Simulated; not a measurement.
Reactions of C2H7GaO2, SMILES `CO[CH2][GaH][OH]`.

Program: an electronic-structure code. Geometries: PBE0-D4/def2-TZVP. ΔE: electronic, gas phase. CCSD(T)/CBS is the MP2 limit (def2-TZVPP, def2-QZVPP) plus CCSD(T) − MP2 in def2-TZVPP, frozen cores. This one scheme is used for every species. Functionals use def2-TZVPP. Triplets are unrestricted, without spin–orbit coupling. For Ga outer-core shells are correlated without core-valence functions, which leaves a few kJ/mol of doubt a bond. Scalar relativity is left out up to krypton. One conformer a species, not always the lowest.

```json
{"reaction": "`CO[CH2][GaH][OH]` + NH₃ → `N[CH2][GaH][OH]` + CH₃OH", "CCSD(T)/CBS(def2) (kcal/mol)": "2.3"}
{"reaction": "`CO[CH2][GaH][OH]` + H₂ → `[OH][GaH2]` + dimethyl ether", "CCSD(T)/CBS(def2) (kcal/mol)": "?"}
{"reaction": "`CO[CH2][GaH][OH]` + H₂ → `CO[CH2][GaH2]` + H₂O", "CCSD(T)/CBS(def2) (kcal/mol)": "?"}
{"reaction": "`CO[CH2][GaH][OH]` + CH₃OH → `C[O][GaH][OH]` + dimethyl ether", "CCSD(T)/CBS(def2) (kcal/mol)": "?"}
{"reaction": "`CO[CH2][GaH][OH]` → `C[CH2][Ga]([OH])[OH]`", "CCSD(T)/CBS(def2) (kcal/mol)": "-51.3"}
{"reaction": "`CO[CH2][GaH][OH]` + `[ZnH2]` → `CO[CH2][GaH][ZnH]` + H₂O", "CCSD(T)/CBS(def2) (kcal/mol)": "5.6"}
{"reaction": "`CO[CH2][GaH][OH]` → `[CH2]` (triplet) + `C[O][GaH][OH]`", "CCSD(T)/CBS(def2) (kcal/mol)": "74.5"}
{"reaction": "`CO[CH2][GaH][OH]` + `C=N` → `C=N[CH2][GaH][OH]` + CH₃OH", "CCSD(T)/CBS(def2) (kcal/mol)": "-9.6"}
{"reaction": "`CO[CH2][GaH][OH]` + H–F → `[OH][GaH][F]` + dimethyl ether", "CCSD(T)/CBS(def2) (kcal/mol)": "-25.8"}
{"reaction": "`CO[CH2][GaH][OH]` + HCl → `[OH][GaH][Cl]` + dimethyl ether", "CCSD(T)/CBS(def2) (kcal/mol)": "-35.5"}
```

**Question.** Fill in the missing values. (Estimate.)

**Answer.** The program gave: `CO[CH2][GaH][OH]` + H₂ → `[OH][GaH2]` + dimethyl ether: -9.3 kcal/mol; `CO[CH2][GaH][OH]` + H₂ → `CO[CH2][GaH2]` + H₂O: +13.4 kcal/mol; `CO[CH2][GaH][OH]` + CH₃OH → `C[O][GaH][OH]` + dimethyl ether: -20.1 kcal/mol.

Largest T1 diagnostic: 0.016, for `[ZnH2]`.

Wall-clock times of runs on species here (2 to 12 atoms): PBE0-D4/def2-TZVPP single point (20 runs), 0.05 to 3.7 s each on 2 to 4 threads, plus one NVIDIA H100 GPU for one of the runs; PBE0-D4/def2-TZVP relaxation (20 runs), 0.15 s to 2.7 min each on 2 to 4 threads, plus one NVIDIA H100 GPU for 2 of the runs; CCSD(T)/def2-TZVPP single point (18 runs), 0.1 s to 5.6 min each on 2 to 4 threads, plus one NVIDIA H100 GPU for one of the runs; MP2/def2-QZVPP single point (8 runs), 7 to 36 s each on 2 to 4 threads. They ran on various AMD EPYC and Arm Neoverse processors (where recorded). Some hosts and some GPUs were shared, and the program was a development build.
